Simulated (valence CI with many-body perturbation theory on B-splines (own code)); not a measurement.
**Level structure of Cf XCIII**

Level of theory: relativistic CI+MBPT: four valence electrons over a frozen Dirac-Fock core [He], radial functions for each j: 11 s, 11 p, 10 d, 8 f, 5 g, 2 h, with the one-electron correlation potential Σ1, the two-electron term Σ2, the three-electron term Σ3, Breit, model QED; selected CI, second order for the rest, scaled by the run's own slope (own B-spline code, finite nucleus).

No measured spectrum was set against this ion. As an estimate, large intervals hold to a few tenths of a per cent, small ones and those within an open d or f shell to about a per cent. Among the levels kept, up to 990 cm⁻¹ of a level comes from second order outside the variational space, and about a tenth of that is noise between levels of different J, which matters for small intervals.

Levels 91 to 135 of 160, with energies above the lowest level, (2s^2 2p1/2^2) J=0. "Leading %" is the weight of the configuration and term that name the level; weights of strongly mixed levels are sums over their largest components and can fall short. In the jj column 3d3/2^4 stands for four electrons in 3d with j = 3/2. Lifetimes count E1, E2, E3, M1 and M2 decay at the calculated energies, and are blank where another channel may lead or the interval is too uncertain; long ones can be off by a factor of two.

```tsv
No.	Configuration	Term	J	E (Ry)	Leading %	Lifetime	Leading jj
91	2s2p²3d	⁵F	3	2110.9	44	612 as	2s 2p1/2 2p3/2 3d3/2 (100 %)
92	2s2p²3d	⁵D	0	2111.2	81	2.18 fs	2s 2p1/2 2p3/2 3d3/2 (100 %)
93	2s²2p3d	³F°	4	2112.9	98	187 fs	2s^2 2p3/2 3d5/2 (98 %)
94	2s2p²3d	³G	4	2113.4	34	3.68 fs	2s 2p1/2 2p3/2 3d3/2 (100 %)
95	2s2p²3p	³D°	3	2113.7	40	616 as	2s 2p1/2 2p3/2 3p3/2 (89 %)
96	2s²2p3d	¹D°	2	2113.8	27	387 as	2s^2 2p3/2 3d5/2 (59 %)
97	2s²2p4p	³P	1	2114.0	50	5.44 fs	2s^2 2p1/2 4p3/2 (100 %)
98	2s2p²3d	³D	3	2114.1	34	171 as	2s 2p1/2 2p3/2 3d3/2 (100 %)
99	2s²2p4p	³D	2	2114.1	50	5.47 fs	2s^2 2p1/2 4p3/2 (100 %)
100	2s2p²3p	³P°	2	2114.2	24	567 as	2s 2p1/2 2p3/2 3p3/2 (71 %)
101	2s2p²3d	³D	2	2114.9	35	150 as	2s 2p1/2 2p3/2 3d3/2 (100 %)
102	2s2p²3p	³P°	0	2115.8	79	3.62 fs	2s 2p1/2 2p3/2 3p3/2 (100 %)
103	2s²2p3d	³D°	3	2115.9	61	139 as	2s^2 2p3/2 3d5/2 (87 %)
104	2s2p²3d	³P	1	2116.0	34	143 as	2s 2p1/2 2p3/2 3d3/2 (100 %)
105	2s2p²3p	³P°	1	2116.0	21	478 as	2s 2p1/2 2p3/2 3p3/2 (68 %)
106	2s2p²3p	¹D°	2	2116.1	32	880 as	2s 2p1/2 2p3/2 3p3/2 (73 %)
107	2s2p²3p	³S°	1	2116.4	21	574 as	2s 2p1/2 2p3/2 3p3/2 (75 %)
108	2s²2p4d	³F°	2	2116.9	61	1.57 fs	2s^2 2p1/2 4d3/2 (82 %)
109	2s²2p4d	³D°	1	2117.3	24	447 as	2s^2 2p1/2 4d3/2 (49 %)
110	2s²2p3d	¹P°	1	2118.3	28	269 as	2s^2 2p3/2 3d5/2 (45 %)
111	2s2p²3d	³G	3	2121.4	47	1.96 fs	2s 2p1/2 2p3/2 3d3/2 (95 %)
112	2s2p²3d	³F	2	2121.6	67	987 as	2s 2p1/2 2p3/2 3d3/2 (99 %)
113	2s2p²3d	³D	1	2122.6	37	457 as	2s 2p1/2 2p3/2 3d3/2 (99 %)
114	2s2p²3d	³F	2	2123.4	29	152 as	2s 2p1/2 2p3/2 3d3/2 (93 %)
115	2s2p²3d	³D	1	2124.0	49	147 as	2s 2p1/2 2p3/2 3d3/2 (99 %)
116	2s2p²3d	³P	0	2124.9	77	122 as	2s 2p1/2 2p3/2 3d3/2 (100 %)
117	2s²2p4d	³P°	2	2128.9	48	461 as	2s^2 2p1/2 4d5/2 (100 %)
118	2s²2p4d	³F°	3	2129.0	44	436 as	2s^2 2p1/2 4d5/2 (100 %)
119	2s²2p4f	³G	3	2130.7	70	784 as	2s^2 2p1/2 4f5/2 (95 %)
120	2s²2p4f	³F	2	2130.9	41	570 as	2s^2 2p1/2 4f5/2 (93 %)
121	2s²2p4f	³G	4	2135.5	40	1.04 fs	2s^2 2p1/2 4f7/2 (97 %)
122	2s²2p4f	³D	3	2135.5	53	954 as	2s^2 2p1/2 4f7/2 (98 %)
123	2s2p²3d	⁵D	4	2136.5	43	6.72 fs	2s 2p1/2 2p3/2 3d5/2 (99 %)
124	2s2p²3d	³P	2	2139.2	28	237 as	2s 2p1/2 2p3/2 3d5/2 (100 %)
125	2s2p²3d	³F	3	2139.5	38	153 as	2s 2p1/2 2p3/2 3d5/2 (99 %)
126	2s2p²3d	³G	5	2139.5	65	629 fs	2s 2p1/2 2p3/2 3d5/2 (100 %)
127	2s2p²3d	³D	1	2141.3	41	213 as	2s 2p1/2 2p3/2 3d5/2 (98 %)
128	2s2p²3d	³D	3	2142.1	57	211 as	2s 2p1/2 2p3/2 3d5/2 (99 %)
129	2s2p²3d	³F	4	2142.3	60	161 as	2s 2p1/2 2p3/2 3d5/2 (100 %)
130	2s2p²3d	¹D	2	2143.0	36	233 as	2s 2p1/2 2p3/2 3d5/2 (98 %)
131	2s2p²3d	¹P	1	2144.3	36	209 as	2s 2p1/2 2p3/2 3d5/2 (92 %)
132	2s2p²3d	³P	0	2145.2	54	188 as	2s 2p1/2 2p3/2 3d5/2 (98 %)
133	2p³3p	³D	3	2147.7	37	636 as	2p1/2^2 2p3/2 3p3/2 (74 %)
134	2s2p²4p	³P°	2	2147.9	38	5.75 fs	2s 2p1/2^2 4p3/2 (100 %)
135	2s2p²4p	³D°	1	2148.1	29	1.08 fs	2s 2p1/2^2 4p3/2 (100 %)
```

Cost: the run behind this needed 94 s of wall time on one thread of Arm Neoverse V1. The host was shared, so the time is rough.
